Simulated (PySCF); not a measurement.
ClIn (SMILES [Cl][In]), singlet, at a GFN2-xTB geometry (such geometries of metal compounds can be far from the true shape) (core potentials on In).

PySCF was given this input:
```python
from pyscf import gto, scf, solvent

mol = gto.Mole()
mol.atom = '''
    In   -0.00000000   -0.00000000   -0.61487643
    Cl    0.00000000    0.00000000    1.77229090
'''
mol.basis = 'def2-svp'
mol.ecp = {'In': 'def2-svp'}
mol.verbose = 4
mol.build()

mf = scf.RHF(mol)
mf = mf.PCM()
mf.with_solvent.method = 'IEF-PCM'
mf.with_solvent.eps = 78.3553
mf.with_solvent.r_probe = 0.5
mf.kernel()
```

What nuclear repulsion energy does HF/def2-SVP, IEF-PCM(water) in PySCF give?

79.1383 Eh

What is the computed dipole moment (HF/def2-SVP, IEF-PCM(water))?

3.62 D

What total energy does HF/def2-SVP, IEF-PCM(water) give?

-648.6530 Eh
